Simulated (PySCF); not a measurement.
AlHClBr, SMILES [AlH]([Br])[Cl]. Atoms are numbered in the order given.

```xyz
4

Al    -0.8068     0.6342     0.0000
H     -2.3644     0.7800     0.0000
Cl     0.4175     2.3194     0.0000
Br     0.1644    -1.3844     0.0000
```

Geometry: PBE0-D3(BJ)/def2-TZVP.

Computed with B3LYP/def2-TZVPD (PySCF).

Mulliken values depend strongly on the basis, most of all with diffuse functions as here. ESP charges are fitted to the potential on shells at 1.4 to 2.0 van der Waals radii. Atomic charges (e):

| atom | Mulliken | IAO | meta-Löwdin | ESP fit |
|---|---|---|---|---|
| Al1 | 0.43 | 0.84 | ___ | 0.65 |
| H2 | -0.06 | -0.21 | ___ | -0.18 |
| Cl3 | -0.18 | -0.35 | ___ | -0.25 |
| Br4 | -0.18 | -0.28 | ___ | -0.22 |

Task: What belongs in the gaps? (Estimate from the structure and the level; the computed values follow.)

Result: 
- Al1, meta-Löwdin: 0.74
- H2, meta-Löwdin: -0.14
- Cl3, meta-Löwdin: -0.32
- Br4, meta-Löwdin: -0.28
